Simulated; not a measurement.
Task: All-electron calculation, scalar-relativistic Kohn-Sham, exchange-only LDA, spin-polarised, spherical densities, finite nucleus; open shells are filled with parallel spins first (spin-orbit coupling, left out, can overturn this in heavy ions); Fermi nuclear charge, rms radius of each element as measured or else 0.836 A^(1/3) + 0.57 fm. Program: a radial shooting solver on a logarithmic mesh with Libxc functionals. Response by self-consistent Sternheimer equations with the Hartree and adiabatic exchange-only LDA kernel, the relativistic mass of each level held fixed and spin-orbit coupling left out. For heavy and open-shell atoms this level of theory can miss by tens of per cent. Estimate the static dipole polarisabilities of Bk ([Rn] 5f9 7s2) and Eu ([Xe] 4f7 6s2) and the C6 coefficients of the three pairs.

Result: alpha = 140.1 and 188.6 bohr^3; C6 = 2096 (Bk-Bk), 2499 (Bk-Eu), 3022 (Eu-Eu) hartree bohr^6.

Of two timed runs behind this, the shorter took 2 s of wall time and the longer 2.8 s, on one thread (processor not recorded).
